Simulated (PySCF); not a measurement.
Choosing a molecule for a target property.

Each SMILES stands for a single optimised conformer of the isolated species, non-relativistic unless stated. Electronic properties by PySCF.

Dipoles, sizes and rotational constants follow the conformer. The torsions of the flexible species, by atom-mapped SMILES:
- `[N:1]#[C:2][CH2:3][C:4]1[CH:5]=[N:6]1`: C2–C3–C4–C5 0°
- `[CH2+:1][CH:2]/[N:3]=[CH:4]/[C:5](=[CH:6]\[Cl:7])[O:8][CH3:9]`: C1–C2–N3–C4 62°, N3–C4–C5–C6 10°, C4–C5–O8–C9 19°
- `[N:1]#[C:2][CH:3][C@H:4]1[CH:5]=[N:6]1`: C2–C3–C4–C5 153°

Problem. Wanted: isotropic g value below 2.0024 (unrestricted B3LYP/pcH-1, mean-field spin–orbit) and smallest rotational constant above 1.4 GHz (GFN2-xTB), at GFN2-xTB geometries. Which candidate meets both?
A. `N#CC[C]1C=N1` [radical]
B. `N#C[CH][C@H]1C=N1` [radical]
C. `ClC1=CO[SiH]OC1` [radical]
D. `[SiH3][CH]Cl` [radical]
E. `[H]/[C]=C1C=NC/1=N\[H]` [radical]
F. `C[CH]F` [radical]
G. `[CH2+][CH]/N=C/C(=C\Cl)OC` [radical]

Solution. E. Computed values:
| species | isotropic g value | smallest rotational constant |
| --- | --- | --- |
| ClC1=CO[SiH]OC1 [radical] | 2.00191 | 0.968 GHz |
| [H]/[C]=C1C=NC/1=N\[H] [radical] | 2.00204 | 2.651 GHz |
| N#C[CH][C@H]1C=N1 [radical] | 2.00280 | 1.827 GHz |
| N#CC[C]1C=N1 [radical] | 2.00330 | 1.925 GHz |
| C[CH]F [radical] | 2.00377 | 8.315 GHz |
| [SiH3][CH]Cl [radical] | 2.00764 | 2.860 GHz |
| [CH2+][CH]/N=C/C(=C\Cl)OC [radical] | 2.00857 | 0.662 GHz |

Timing: 7 timed runs behind this (inputs of 7 to 17 atoms) took 11 s to 2.5 min of wall time each (median 21 s), on one thread of various Arm Neoverse and Intel Xeon processors. The hosts were shared with other jobs.
